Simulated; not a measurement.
Reactions of Cl2FGeH4NSi, SMILES `F[SiH](Cl)[NH][GeH2][Cl]`.

Computed with an electronic-structure code on PBE0-D4/def2-TZVP structures; ΔE is electronic, products minus reactants. CCSD(T)/CBS is the MP2 limit (def2-TZVPP, def2-QZVPP) plus CCSD(T) − MP2 in def2-TZVPP, frozen cores. This one scheme is used for every species, atoms too. DFT in def2-TZVPP. B3LYP here is the variant with VWN-RPA as its local correlation; programs differ in this. Open shells (•) are unrestricted, without spin–orbit coupling. Spin–orbit coupling would lower the free atoms: a little for Cl, F, Si; clearly for Ge. Elements past krypton have def2 core potentials. For Ge, I, Se outer-core shells are correlated without core-valence functions, so the limit isn't a true one: a few kJ/mol of doubt a bond, and 10 to 20 or more in all where bonds break to atoms. Scalar relativity is left out up to krypton. Each species was taken in one conformer, which may not be the lowest.

```csv
reaction,CCSD/CBS(def2) (kJ/mol),B3LYP-D4 (kJ/mol),CCSD(T)/CBS(def2) (kJ/mol)
`F[SiH](Cl)[NH][GeH2][Cl]` + `O[SiH](S)Cl` → `O[SiH](Cl)[S][GeH2][Cl]` + `N[SiH](F)Cl`,-32,-38,-34
`F[SiH](Cl)[NH][GeH2][Cl]` + `C[SeH]` → `C[Se][SiH](F)Cl` + `[NH2][GeH2][Cl]`,18,16,15
`F[SiH](Cl)[NH][GeH2][Cl]` + HI → `F[SiH](Cl)I` + `[NH2][GeH2][Cl]`,-1,1,-2
`F[SiH](Cl)[NH][GeH2][Cl]` → `F[Si]Cl` + `[NH2][GeH2][Cl]`,228,213,227
`F[SiH](Cl)[NH][GeH2][Cl]` + H₂ → `Cl[SiH2][NH][GeH2][Cl]` + H–F,128,134,130
`F[SiH](Cl)[NH][GeH2][Cl]` + CH₃NH₂ → `C[NH][GeH2][Cl]` + `N[SiH](F)Cl`,2,2,2
`F[SiH](Cl)[NH][GeH2][Cl]` + `S[SiH2]Cl` → `Cl[SiH2][S][GeH2][Cl]` + `N[SiH](F)Cl`,-32,-37,-33
`F[SiH](Cl)[NH][GeH2][Cl]` + HCl → `[Cl][GeH2][NH][SiH](Cl)Cl` + H–F,50,51,47
`F[SiH](Cl)[NH][GeH2][Cl]` → `[Cl][GeH2]`• + `[NH][SiH](F)Cl`•,427,399,437
`F[SiH](Cl)[NH][GeH2][Cl]` → 2 Cl• + F• + Ge• + 4 H• + N• + Si•,3302,3308,3359
```

Largest T1 diagnostic: 0.014, for `F[Si]Cl`.

Wall times of runs on species here (2 to 10 atoms): CCSD(T)/def2-QZVPP single point (6 runs), 0.15 to 40 s each on 2 threads, plus one NVIDIA H100 GPU for 2 of the runs; PBE0-D4/def2-TZVP vibrational analysis (16 runs), 0.15 s to 5.1 min each on 2 to 4 threads. They ran on various AMD EPYC, Arm Neoverse and Intel Xeon processors (where recorded). Some hosts and some GPUs were shared, so the times are rough. The program was a development build.
